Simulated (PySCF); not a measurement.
In(Me)2(NEtMe), SMILES CC[N](C)[In]([CH3])[CH3] (GFN2-xTB optimised geometry):

```
21

In     0.061    -1.200     0.000
C      2.308    -1.200     0.000
H      2.657    -2.192    -0.276
H      2.703    -0.939     0.980
H      2.659    -0.475    -0.732
C     -1.356    -2.866    -0.520
H     -1.854    -2.624    -1.458
H     -2.105    -3.002     0.258
H     -0.790    -3.788    -0.641
N     -0.786     0.696     0.000
C     -2.215     0.855     0.133
C     -0.031     1.823     0.492
C     -0.039     3.008    -0.481
H     -2.592     1.627    -0.549
H     -2.512     1.137     1.156
H     -2.703    -0.089    -0.126
H     -0.413     2.165     1.470
H      1.010     1.498     0.626
H     -1.039     3.424    -0.573
H      0.630     3.788    -0.124
H      0.291     2.676    -1.463
```

Level of theory: PySCF with PBE0/def2-SVP, def2 effective core potentials past Kr.

**Question.** What are the frontier orbital energies and the dipole moment?

**Answer.** HOMO-2 -7.64 eV, HOMO-1 -7.12 eV, HOMO -5.57 eV, LUMO -0.84 eV, LUMO+1 0.26 eV; dipole moment 0.91 D.

On the same geometry PBE/def2-SVP, def2 effective core potentials past Kr run with PySCF 2.14.0 gives HOMO-2 -6.39 eV, HOMO-1 -5.95 eV, HOMO -4.41 eV, LUMO -1.52 eV, LUMO+1 -0.58 eV; dipole moment 0.66 D.
